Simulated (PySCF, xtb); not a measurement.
B(Cl)(Me)(OSiH3) (CH6BClOSi), SMILES ClB(C)O[SiH3]. The values are those of a single conformer.

Harmonic wavenumbers (cm⁻¹) from GFN2-xTB run with xtb at its own minimum, in rising order: 45, 52, 59, 99, 239, 326, 397, 518, 605, 625, 728, 747, 781, 819, 857, 945, 989, 1381, 1400, 1477, 1481, 2235, 2289, 2298, 3021, 3036, 3046.

What does r2SCAN-D4/def2-SVP run with PySCF give at its own minimum? (The exact figures need the calculation; the answer reports its results.)

29, 58, 89, 120, 271, 341, 437, 574, 726, 732, 763, 866, 926, 947, 949, 973, 1075, 1305, 1393, 1430, 1455, 2230, 2257, 2261, 3038, 3125, 3148. Paired by order, the mean absolute difference is 56 cm⁻¹ and the zero-point energies are 43.6 and 45.1 kcal/mol.
